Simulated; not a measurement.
Neutral curium inside a hard spherical wall (all orbitals vanish at R), configuration held at [Rn] 5f7 6d1 7s2 and not refilled when levels cross. Calculated with a radial shooting solver on a logarithmic mesh with Libxc functionals: scalar-relativistic Kohn-Sham, PBE, spin-polarised, spherical densities, finite nucleus; open shells are filled with parallel spins first (spin-orbit coupling, left out, can overturn this in heavy ions); Fermi nuclear charge, rms radius 5.8153 fm. Eigenvalues in eV for spin up, with the zero of energy where the potential of the charges vanishes at infinity; a dash marks a level that is unbound or too diffuse for the functional's potential to be trusted. A positive occupied level is held by the wall or, in an anion where self-interaction has pushed it up, behind a barrier. The pressure on the wall is -dE/dV.

R (bohr)	E (hartree)	kinetic (hartree)	e(6p)	e(5f)	e(7s)	e(6d)	e(7p, empty)	e(7d, empty)	pressure (GPa)
free	-31199.5153	37333.010	-27.002	-8.198	-4.792	-2.458	-1.228	-	0
20	-31199.5153	37333.010	-27.002	-8.198	-4.792	-2.458	-1.227	0.671	< 0.0001
10	-31199.5133	37333.030	-26.865	-8.059	-4.690	-2.337	-0.897	3.046	0.0470
8	-31199.5006	37333.121	-26.402	-7.589	-4.300	-1.920	-0.031	5.794	0.531
7	-31199.4757	37333.269	-25.819	-6.992	-3.723	-1.369	1.106	8.615	1.88
5	-31199.2080	37334.520	-22.864	-3.842	0.657	1.954	8.800	23.385	31.4
4	-31198.5193	37337.513	-18.890	0.664	9.434	7.384	22.603	44.932	187
3	-31195.2217	37351.380	-6.669	14.100	41.927	25.231	67.276	104.66	1860
2	-31169.6826	37444.500	58.913	68.108	211.72	117.12	270.22	342.27	39600

Run times: 9 timed runs behind this took 0.39 to 0.49 s of wall time each (median 0.44 s), on one thread (processor not recorded).
